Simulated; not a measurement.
Neutral moscovium, [Rn] 5f14 6d10 7s2 7p3. Calculated with a radial shooting solver on a logarithmic mesh with Libxc functionals: non-relativistic Kohn-Sham, LDA (Slater exchange, Perdew-Wang correlation), spin-polarised, spherical densities, point nucleus. Every spin shell is full or empty, so the densities are truly spherical. Functionals are evaluated on that one density, not self-consistently. Rank these exchange functionals by their error against the exact value of the orbitals, and give that value: LDA, B88, PBEsol, revPBE, PW91, OPTX, WC, AM05, B86b, G96, TPSS, r2SCAN, MS2, Tao-Mo, TASK.

Answer. Exact: -620.346 hartree. From best to worst, with 100 (|E| - |E exact|)/|E exact| (equal figures are ties): PW91 0.00, B88 +0.01, B86b -0.06, r2SCAN -0.29, revPBE -0.30, G96 +0.45, TPSS -0.53, WC -0.56, MS2 -0.71, Tao-Mo -0.85, PBEsol -1.58, TASK -1.61, OPTX +2.27, AM05 -3.11, LDA -3.25.

Timing: the run behind this took 0.53 s on one thread (processor not recorded).
